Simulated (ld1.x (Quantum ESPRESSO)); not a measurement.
# francium: excitation energies, all-electron against PAW

| Property | Result |
| --- | --- |
| Element | Fr (Z = 87) |
| Generator | ld1.x (Quantum ESPRESSO) 7.5 |
| Type | PAW |
| Functional | PBE |
| Relativity | scalar-relativistic |
| Frozen core | [Xe] 4f14 5d10 |
| Valence charge | 9 |
| Reference configuration | 6s2 6p6 6d0.5 7s0.5 7p0 |
| Partial waves | 6s (bound): rcut 2.25, rcutus 2.55 bohr; 7s (bound): rcut 2.25, rcutus 2.55 bohr; 6p (bound): rcut 3.40, rcutus 3.55 bohr; 7p (bound, empty): rcut 3.40, rcutus 3.55 bohr; 6d (bound): rcut 4.30, rcutus 4.75 bohr; 6d channel at 4.55 Ry: rcut 4.30, rcutus 4.75 bohr |
| Local potential | all-electron potential smoothed inside 4.75 bohr (lloc = -1) |
| Core correction | a·sin(br)/r model core, default radius (core density twice the valence density) |
| Augmentation charge | PSQ, inside the norm-conserving radii |

Energies are relative to the spin-unpolarised reference configuration 6s2 6p6 6d0.5 7s0.5 7p0; without spin polarisation the order of configurations can differ from experiment. Not all tests gave a result: test run stopped at test 5 of 7 (negative rho). The frozen-core shift is the all-electron ΔE with the core orbitals held at their reference shape minus the fully relaxed ΔE.

**Question.** Give the all-electron excitation energy and the error of the potential for: 6s2 6p6 6d0 7s1 7p0; 6s2 6p6 6d0 7s0 7p0; 6s2 6p6 6d0 7s0.5 7p0; 6s2 6p6 6d1 7s0 7p0.

**Answer.**

```json
{"valence configuration": "6s2 6p6 6d0 7s1 7p0", "charge": "0", "ΔE all-electron (eV)": "-0.967", "error AE − PS (meV)": "+0.8", "frozen-core shift (meV)": "-0.8"}
{"valence configuration": "6s2 6p6 6d0 7s0 7p0", "charge": "+1", "ΔE all-electron (eV)": "3.069", "error AE − PS (meV)": "+0.6", "frozen-core shift (meV)": "-0.6"}
{"valence configuration": "6s2 6p6 6d0 7s0.5 7p0", "charge": "+0.5", "ΔE all-electron (eV)": "0.567", "error AE − PS (meV)": "+0.7", "frozen-core shift (meV)": "-0.7"}
{"valence configuration": "6s2 6p6 6d1 7s0 7p0", "charge": "0", "ΔE all-electron (eV)": "0.960", "error AE − PS (meV)": "-0.7", "frozen-core shift (meV)": "+0.7"}
```

Levels in the configuration 6s2 6p6 6d0 7s1 7p0:

```csv
level,all-electron (eV),pseudo (eV)
6s,-28.455,-28.454
6p,-12.207,-12.207
7s,-2.169,-2.169
```

A variational frozen-core shift is positive and of second order in the change. This column holds negative values, so the frozen-core run of ld1.x carries numerical noise or an error of first order here, and the column gives no more than the rough size of the effect.

Run time: the run behind this needed 2.4 s on one thread (processor not recorded).
